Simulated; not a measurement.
Start from `C=C(N)SBO` and change one atom or group to get `C=CSBO`.

PBE0-D4/def2-TZVP geometries, multiplicity 1. Each molecule was computed in one conformer, which needn't be the lowest.

```tsv
property	`C=C(N)SBO`
LUMO energy (PBE/def2-TZVPP) / eV	-1.23
HOMO–LUMO gap (ωB97M-V/def2-TZVPP) / eV	10.53
HOMO energy (PBE/def2-TZVPP) / eV	-5.61
HOMO–LUMO gap (PBE/def2-TZVPP) / eV	4.38
LUMO energy (ωB97M-V/def2-TZVPP) / eV	1.68
HOMO energy (ωB97M-V/def2-TZVPP) / eV	-8.85
```

Q: What does the change do to each property? (Estimate.)

A: the program gave:
| property | `C=CSBO` | shift |
| --- | --- | --- |
| LUMO energy (PBE/def2-TZVPP) / eV | -1.63 | -0.40 |
| HOMO–LUMO gap (ωB97M-V/def2-TZVPP) / eV | 10.15 | -0.38 |
| HOMO energy (PBE/def2-TZVPP) / eV | -5.72 | -0.11 |
| HOMO–LUMO gap (PBE/def2-TZVPP) / eV | 4.08 | -0.30 |
| LUMO energy (ωB97M-V/def2-TZVPP) / eV | 1.31 | -0.37 |
| HOMO energy (ωB97M-V/def2-TZVPP) / eV | -8.84 | 0.01 |

Positive LUMOs are unbound, so they and the gaps depend on the basis.

Wall-clock times of runs on species here (10 to 12 atoms): PBE0-D4/def2-TZVPP single point (2 runs), 2.6 to 3.9 s each; wB97M-V/def2-TZVPP single point (2 runs), 10 to 14 s each; PBE0-D4/def2-TZVP relaxation (2 runs), 24 to 43 s each. They ran on 4 threads of Arm Neoverse V1. The hosts were shared, and the program was a development build.
